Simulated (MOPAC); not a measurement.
MOPAC input (PM7):

```
PM7 FORCE THERMO(298,298) PRECISE LET GEO-OK AUX(PRECISION=9) THREADS=1
H3FO

F     0.54293694 1    0.29685882 1   -1.19870750 1
H    -0.22711155 1    0.29593420 1   -0.73306524 1
O    -0.53756377 1   -0.27419823 1    1.12848636 1
H    -0.27304732 1   -1.18750339 1    1.24500692 1
H     0.01319776 1    0.22934300 1    1.72912883 1
```

Output:

```
 *******************************************************************************
 **                                                                           **
 **                              MOPAC v23.2.5                                **
 **                                                                           **
 *******************************************************************************
 ** MOPAC's Digital Object Identifier: https://doi.org/10.5281/zenodo.6511958 **
 **                                                                           **
 ** Please cite the open-source release paper for use of this MOPAC version:  **
 ** J. E. Moussa and J. J. P. Stewart (2026)                                  **
 ** MOPAC: An open-source semiempirical molecular orbital program             **
 ** J. Open Source Softw., 11(119), 8025, https://doi.org/10.21105/joss.08025 **
 *******************************************************************************

                              PM7 CALCULATION RESULTS

 *******************************************************************************
 *  PM7        - The PM7 Hamiltonian to be used
 *  GEO-OK     - OVERRIDE INTERATOMIC DISTANCE AND OTHER SAFETY CHECKS
 *  LET        - OVERRIDE SOME SAFETY CHECKS
 *  PRECISE    - TIGHTER CRITERIA TO BE USED
 *  FORCE      - FORCE CALCULATION SPECIFIED
 *  AUX        - OUTPUT AUXILIARY INFORMATION
 *  THERMO     - THERMODYNAMIC QUANTITIES TO BE CALCULATED
 *******************************************************************************
PM7 FORCE THERMO(298,298) PRECISE LET GEO-OK AUX(PRECISION=9) THREADS=1
 H3FO

   ATOM   CHEMICAL          X               Y               Z
  NUMBER   SYMBOL      (ANGSTROMS)     (ANGSTROMS)     (ANGSTROMS)

     1       F          0.54293694  *   0.29685882  *  -1.19870750  *
     2       H         -0.22711155  *   0.29593420  *  -0.73306524  *
     3       O         -0.53756377  *  -0.27419823  *   1.12848636  *
     4       H         -0.27304732  *  -1.18750339  *   1.24500692  *
     5       H          0.01319776  *   0.22934300  *   1.72912883  *

          CARTESIAN COORDINATES

    NO.       ATOM           X           Y           Z

     1         F          0.5429      0.2969     -1.1987
     2         H         -0.2271      0.2959     -0.7331
     3         O         -0.5376     -0.2742      1.1285
     4         H         -0.2730     -1.1875      1.2450
     5         H          0.0132      0.2293      1.7291

 General Reference for PM7:
 "Optimization of Parameters for Semiempirical Methods VI: More Modifications to the
 NDDO Approximations and Re-optimization of Parameters", J. J. P. Stewart, J. Mol. Mod., 1:32, 19 (2013)
 https://link.springer.com/article/10.1007/s00894-012-1667-x

           Empirical Formula: H3 O F  =     5 atoms

      MOLECULAR POINT GROUP   :   Cs

      RHF CALCULATION, NO. OF DOUBLY OCCUPIED LEVELS = 8

          HEAT OF FORMATION =    -123.789567 KCALS/MOLE

          CARTESIAN COORDINATE DERIVATIVES
[...]
 TRANSITION DIPOLE   1.0110         O 3 -- H 5         +42.2% ( 88.0%)      4.2%
 TRAVEL (Ang.)       0.6683         F 1 -- H 2         +15.5% ( 53.3%)      0.0%
 REDUCED MASS        0.3928
 EFFECTIVE MASS      2.6038
 FORCE CONSTANT      0.0342

 VIBRATION          5    3A'         ATOM PAIR     ENERGY CONTRIBUTION    RADIAL
 FREQUENCY           418.73         F 1 -- H 2         +90.5% ( 88.2%)      0.2%
 TRANSITION DIPOLE   0.8743         O 3 -- H 4          +4.7% ( 20.2%)      7.9%
 TRAVEL (Ang.)       0.4616         O 3 -- H 5          +4.7% ( 20.1%)      8.0%
 REDUCED MASS        0.7558
 EFFECTIVE MASS      1.7740
 FORCE CONSTANT      0.0781

 VIBRATION          6    4A'         ATOM PAIR     ENERGY CONTRIBUTION    RADIAL
 FREQUENCY          1400.94         O 3 -- H 5         +50.0% ( 56.9%)      9.2%
 TRANSITION DIPOLE   0.6355         O 3 -- H 4         +50.0% ( 56.8%)      8.9%
 TRAVEL (Ang.)       0.2977
 REDUCED MASS        0.5432
 EFFECTIVE MASS      1.6824
 FORCE CONSTANT      0.6282

 VIBRATION          7    3A"         ATOM PAIR     ENERGY CONTRIBUTION    RADIAL
 FREQUENCY          2790.51         O 3 -- H 5         +50.0% ( 71.8%)     96.6%
 TRANSITION DIPOLE   1.3762         O 3 -- H 4         +50.0% ( 71.8%)     96.9%
 TRAVEL (Ang.)       0.2157
 REDUCED MASS        0.5194
 EFFECTIVE MASS      1.5011
 FORCE CONSTANT      2.3828

 VIBRATION          8    5A'         ATOM PAIR     ENERGY CONTRIBUTION    RADIAL
 FREQUENCY          2847.98         O 3 -- H 4         +50.0% ( 68.6%)     99.9%
 TRANSITION DIPOLE   0.4900         O 3 -- H 5         +50.0% ( 68.5%)     99.9%
 TRAVEL (Ang.)       0.2199
 REDUCED MASS        0.4895
 EFFECTIVE MASS      1.1519
 FORCE CONSTANT      2.3393

 VIBRATION          9    6A'         ATOM PAIR     ENERGY CONTRIBUTION    RADIAL
 FREQUENCY          3901.06         F 1 -- H 2        +100.0% (100.0%)    100.0%
 TRANSITION DIPOLE   1.2036
 TRAVEL (Ang.)       0.1344
 REDUCED MASS        0.9570
 EFFECTIVE MASS      1.3773
 FORCE CONSTANT      8.5806

      SYMMETRY NUMBER FOR POINT-GROUP Cs  =  1

          SYSTEM IS A GROUND STATE

 H3FO

          MOLECULE IS NOT LINEAR

          THERE ARE  9 GENUINE VIBRATIONS IN THIS SYSTEM
          THIS THERMODYNAMICS CALCULATION IS LIMITED TO
          MOLECULES WHICH HAVE NO INTERNAL ROTATIONS

                    CALCULATED THERMODYNAMIC PROPERTIES
                                          *
   TEMP. (K)   PARTITION FUNCTION   H.O.F.    ENTHALPY  HEAT CAPACITY ENTROPY
                                   KCAL/MOL   CAL/MOLE    CAL/K/MOL  CAL/K/MOL

 298.00  VIB.     0.1079D+02                  1568.8720     8.6372     9.9916
         ROT.     0.7137D+04                   888.2803     2.9808    20.6134
         INT.     0.7701D+05                  2457.1523    11.6180    30.6050
         TRA.     0.2267D+27                  1480.4672     4.9680    36.8333
         TOT.                     -123.790    3937.6195    16.5860    67.4382

   *: NOTE: HEATS OF FORMATION ARE RELATIVE TO THE
            ELEMENTS IN THEIR STANDARD STATE AT 298K
              (=  Standard Enthalpy of Formation).

            Hvib:  Zero-point energy is not included.
                   frequencies of less than zero cm-1 are not included.
            Hrot = (3/2)RT
            Htra = (3/2)RT + pV = (5/2)RT

            Heat capacity is Cp, not Cv

          For more information, see: HTTP://OpenMOPAC.net/Manual/thermochemistry.html

           FORCE CONSTANT IN CARTESIAN COORDINATES (Millidynes/A)

    ATOM   CHEMICAL       X               Y               Z
   NUMBER   SYMBOL  FORCE CONSTANT  FORCE CONSTANT  FORCE CONSTANT

      1       F        8.695933        0.038642        0.009602
      2       H        8.580182        0.093046        0.047341
      3       O        0.449028        3.189624        5.466904
      4       H        0.144572        1.545482        3.379250
      5       H        0.139617        1.522837        3.406851

 **********************
 *                    *
 * JOB ENDED NORMALLY *
 *                    *
 **********************

 == MOPAC DONE ==
```
